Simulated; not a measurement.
One change: `C=C(C)C(C)(C)C` becomes `[Li][O]C(C)(C)C`.

PBE0-D4/def2-TZVP geometries, multiplicity 1.

| property | `C=C(C)C(C)(C)C` |
| --- | --- |
| HOMO–LUMO gap (B3LYP/def2-TZVPP) / eV | 7.17 |
| size of the dipole moment (ωB97M-V/def2-TZVPP) / D | 0.50 |
| HOMO energy (PBE/def2-TZVPP) / eV | -5.95 |
| LUMO energy (B3LYP/def2-TZVPP) / eV | 0.34 |
| LUMO energy (PBE0/def2-TZVPP) / eV | 0.58 |
| LUMO energy (PBE/def2-TZVPP) / eV | -0.46 |

Question: What does the change do to each property? (Estimate.)

Answer: The calculation gave: 
```csv
property,`[Li][O]C(C)(C)C`,shift
HOMO–LUMO gap (B3LYP/def2-TZVPP) / eV,4.41,-2.76
size of the dipole moment (ωB97M-V/def2-TZVPP) / D,5.46,4.96
HOMO energy (PBE/def2-TZVPP) / eV,-4.48,1.47
LUMO energy (B3LYP/def2-TZVPP) / eV,-1.26,-1.60
LUMO energy (PBE0/def2-TZVPP) / eV,-1.01,-1.59
LUMO energy (PBE/def2-TZVPP) / eV,-1.53,-1.07
```

With PBE0 the HOMO rises by 1.20 eV and the LUMO falls by 1.59 eV, so the gap narrows by about 2.79 eV. PBE moves the HOMO by 1.47 eV and ωB97M-V by 1.04 eV. Dipoles are sizes alone; their direction can turn.

Positive LUMOs are unbound, so they and the gaps depend on the basis.

B3LYP here is the variant with VWN-RPA as its local correlation; programs differ in this.

Wall times of runs on species here (15 to 21 atoms): PBE0-D4/def2-TZVPP single point (2 runs), 3.3 to 4.5 s each on 2 to 4 threads, plus one NVIDIA H100 GPU for one of the runs; PBE0-D4/def2-TZVP vibrational analysis, 3.9 min on 4 threads. They ran on AMD EPYC 7B13 or AMD EPYC 7R13. The hosts and some GPUs were shared, so the times are rough. The program was a development build.
